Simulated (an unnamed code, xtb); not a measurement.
# Relative energy of two isomers of C3H7GeN3O

We compare X, `COc1ncn[n]1[GeH3]`, a singlet, with Y, `N#CCC(=O)[NH][GeH2][NH2]`, a singlet. Both are isolated molecules in the gas phase, relaxed with B3LYP-D3(BJ)/def2-SVP; the shapes shown needn't be the lowest conformers.

X (Å):

```yaml
atoms:
  - { symbol: C, position_ang: [-1.3886, 0.1978, -3.6818] }
  - { symbol: C, position_ang: [-1.0556, 0.5454, -1.3946] }
  - { symbol: C, position_ang: [-1.8474, -0.2713, 0.3540] }
  - { symbol: Ge, position_ang: [0.8460, 2.5120, -0.2988] }
  - { symbol: N, position_ang: [-1.9294, -0.3581, -1.0101] }
  - { symbol: N, position_ang: [-0.9898, 0.6168, 0.8113] }
  - { symbol: N, position_ang: [-0.4643, 1.1593, -0.3384] }
  - { symbol: O, position_ang: [-0.7169, 0.8931, -2.6337] }
  - { symbol: H, position_ang: [-2.4755, 0.3614, -3.6223] }
  - { symbol: H, position_ang: [-0.9915, 0.6020, -4.6209] }
  - { symbol: H, position_ang: [-1.1950, -0.8839, -3.6167] }
  - { symbol: H, position_ang: [-2.4457, -0.8894, 1.0236] }
  - { symbol: H, position_ang: [0.2763, 3.7289, -1.0440] }
  - { symbol: H, position_ang: [1.0813, 2.7843, 1.1875] }
  - { symbol: H, position_ang: [2.0953, 1.9679, -1.0089] }
```

Y (Å):

```xyz
15

C    -1.6355   -0.7357   -3.5417
C    -1.9863   -0.8301   -2.1300
C    -1.4317    0.2971   -1.2289
Ge   -0.0687    2.6805   -0.6927
N    -1.3233   -0.6062   -4.6504
N    -0.7325    1.2960   -1.8121
N     0.9686    2.0535    0.6721
O    -1.6500    0.2436   -0.0281
H    -1.6291   -1.7849   -1.7140
H    -3.0818   -0.8276   -2.0137
H    -0.5761    1.2612   -2.8156
H    -1.2815    3.4173   -0.1173
H     0.7881    3.5278   -1.6466
H     1.8522    1.6407    0.3789
H     0.4674    1.3794    1.2504
```

Task: Estimate E(Y) − E(X) at the level CCSD(T)/def2-SVP + ΔMP2/def2-TZVPP.

Result: Calculated at CCSD(T)/def2-SVP + ΔMP2/def2-TZVPP: E(Y) − E(X) = −161.5 kJ/mol, so structure Y lies lower.

How the difference moves with the method:

```json
{"level": "B3LYP-D3(BJ)/def2-SVP", "geometry": "B3LYP-D3(BJ)/def2-SVP", "E(Y) − E(X) (kJ/mol)": "−121.0", "departure from the last row (kJ/mol)": "+40.5", "job, with rough time for the two": "optimisation, 1.7 min"}
{"level": "HF/def2-SVP", "geometry": "B3LYP-D3(BJ)/def2-SVP", "E(Y) − E(X) (kJ/mol)": "−156.7", "departure from the last row (kJ/mol)": "+4.8", "job, with rough time for the two": "part of the CCSD(T) run"}
{"level": "MP2/def2-SVP", "geometry": "B3LYP-D3(BJ)/def2-SVP", "E(Y) − E(X) (kJ/mol)": "−147.4", "departure from the last row (kJ/mol)": "+14.1", "job, with rough time for the two": "part of the CCSD(T) run"}
{"level": "CCSD(T)/def2-SVP", "geometry": "B3LYP-D3(BJ)/def2-SVP", "E(Y) − E(X) (kJ/mol)": "−138.7", "departure from the last row (kJ/mol)": "+22.7", "job, with rough time for the two": "single point"}
{"level": "CCSD(T)/def2-SVP + ΔMP2/def2-TZVPP", "geometry": "B3LYP-D3(BJ)/def2-SVP", "E(Y) − E(X) (kJ/mol)": "−161.5", "departure from the last row (kJ/mol)": "", "job, with rough time for the two": "single point, 3.7 min"}
```

As drawn, Y has 1 C≡N, 2 C–C, 1 C=O, 1 C–N, 1 Ge–N, 3 N–H in place of 2 C–O, 4 C∷N, 1 N∷N, 2 C–H, 1 Ge–H (∷ is an aromatic bond). Structure X has a 5-membered ring (with an aromatic ring), Y no ring.

The levels shown agree on the order. The largest departure from CCSD(T)/def2-SVP + ΔMP2/def2-TZVPP is that of B3LYP-D3(BJ)/def2-SVP, 40.5 kJ/mol. Levels run at GFN2-xTB geometries aren't shown. The last row adds to CCSD(T) the change of the MP2 difference between the two basis sets, here −22.7 kJ/mol, a large step that makes the value less sure.

With thermal terms from frequencies at re-optimised GFN2-xTB minima (ideal gas, soft modes damped towards free rotors, one conformer each, 298.15 K, 1 atm): on the last row, ΔE + ΔZPE = −164.6, ΔH = −161.2, ΔG = −166.9 kJ/mol.

The correlated steps freeze 16 core orbitals; the filled d shell of Ge is correlated, in a basis made for valence electrons. Codes used: unnamed code, xtb 6.7.1; the last row on 4 threads of Arm Neoverse V1 on a shared host.

Wall times with 15 atoms in the input: unnamed code (10 runs), 0.34 to 98 s each. They ran on 4 threads of Arm Neoverse V1. Each time covers all that its run computed. The machines were shared, so the times are rough. The unnamed code was a development build.
